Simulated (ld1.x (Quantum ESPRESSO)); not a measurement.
Pseudopotential generation for B: ultrasoft, LDA (PZ), scalar-relativistic.

ld1.x (Quantum ESPRESSO) 7.5 input, shortened:

```
&input
   title='B', zed=5., rel=1, dft='PZ', iswitch=3,
   config='[He] 2s1.75 2p1.25'
 /
 &inputp
   pseudotype=3, tm=.true., lloc=-1, rcloc=2.00,
   nlcc=.true.,
   which_augfun='PSQ', rmatch_augfun_nc=.true.
 /
4
2S  1  0   1.75   0.00  1.35  1.60  0.0
2S  1  0   0.00   4.35  1.35  1.60  0.0
2P  2  1   1.25   0.00  1.60  2.10  0.0
2P  2  1   0.00   1.35  1.60  2.10  0.0
 &test
   configts(1)='2s1.75 2p1.25'
 /
```

Results:

| Quantity | Value |
| --- | --- |
| Cutoffs needed | 12 Ry and 15 Ry (the cutoffs (Ry, on a coarse ladder) from which the occupation-weighted sum of valence levels, in a spherical-Bessel basis at the reference potential, stays within 10 and 1 mRy of its value at 400 Ry) |
| Ghost test | no extra level below or beside the all-electron valence levels (s, p, d, f tested) (spherical-Bessel basis up to 400 Ry, 20 bohr box) |
| Largest excitation error | +57 meV (all-electron minus pseudo) for 2s1 2p0, out of 7 test configurations |
| Lowest eigenvalue of the overlap operator | 0.62 (s channel) |
| Density cutoff estimated by the generator | 118 Ry |

Generation and tests took about 1 s on one core of a shared server CPU.
